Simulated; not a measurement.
Reaction (ligand exchange at a Ti–Br bond): `[OH][Ti]([F])([F])[Br]` + CH₃OH → `C[O][Ti]([OH])([F])[F]` + HBr

Calculated with an electronic-structure code (gas phase, PBE0-D4/def2-TZVP geometries, no zero-point term in ΔE). CCSD(T)/CBS is the MP2 limit (def2-TZVPP, def2-QZVPP) plus CCSD(T) − MP2 in def2-TZVPP, frozen cores. This one scheme is used for every species. DFT in def2-TZVPP. B3LYP here is the variant with VWN-RPA as its local correlation; programs differ in this. For Br, Ti outer-core shells are correlated without core-valence functions, which leaves a few kJ/mol of doubt a bond. Scalar relativity is left out up to krypton. Each species was taken in one conformer, which may not be the lowest.

```json
{"level": "PBE0-D4", "ΔE (eV)": "0.12"}
{"level": "r2SCAN", "ΔE (eV)": "0.12"}
{"level": "B3LYP", "ΔE (eV)": "0.05"}
{"level": "MP2/def2-QZVPP", "ΔE (eV)": "0.12"}
```

Problem. What does CCSD(T)/CBS give? (An estimate is asked.)

Solution. Computed: +0.08 eV. The listed levels differ from it by 0.04, 0.04, -0.03, 0.04 eV.

Largest T1 diagnostic among the species: 0.023, so the coupled-cluster value is less sure than usual.

CCSD(T)/CBS has its own doubt, a few kJ/mol and more with outer-core shells, so smaller differences from it don't rank the levels.

Wall times of runs on species here (2 to 10 atoms): PBE0-D4/def2-TZVPP single point (4 runs), 0.5 to 2.4 s each on 2 to 4 threads, plus one NVIDIA H100 GPU for one of the runs; CCSD(T)/def2-QZVPP single point (2 runs), 6.5 to 87 s each on 2 threads. They ran on AMD EPYC 7R13 or Intel Xeon Platinum 8488C (where recorded). Some hosts and some GPUs were shared, and the program was a development build.
